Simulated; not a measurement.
Results of a calculation; reference values are marked as such.
Spin polarisation of the 5f4 shell in Np. Start: [Rn] 5f(up 2, down 2) 6d(up 0.5, down 0.5) 7s2; electrons of 5f are moved from spin down to spin up, other shells keep equal spins. Level of theory: scalar-relativistic Kohn-Sham, BLYP, spin-polarised, spherical densities, finite nucleus; Fermi nuclear charge, rms radius of each element as measured or else 0.836 A^(1/3) + 0.57 fm (a radial shooting solver on a logarithmic mesh with Libxc functionals).

moment (Bohr magnetons)  E - E(0) (eV)  e(5f up) (eV)  e(5f down) (eV)  6d down minus up (eV)  7s down minus up (eV)  6p down minus up (eV)
0                                0.000         -4.046           -4.046                 0.000                 0.000                  0.000
1                               -0.130         -4.293           -3.773                  0.131                  0.058                  0.403
2                               -0.520         -4.513           -3.475                  0.262                  0.116                  0.804
3                               -1.168         -4.704           -3.154                  0.392                  0.174                  1.203
4                               -2.070         -4.863           -2.809                  0.521                  0.233                  1.597

At moment 4 the spin-polarisation energy is -2.070 eV and the 5f exchange splitting 2.054 eV, that is 0.513 eV per Bohr magneton; E = -I m^2/4 would give I = 0.517 eV.

Run times: 5 timed runs behind this needed 0.38 to 0.39 s of wall time each (median 0.39 s), on one thread (processor not recorded).
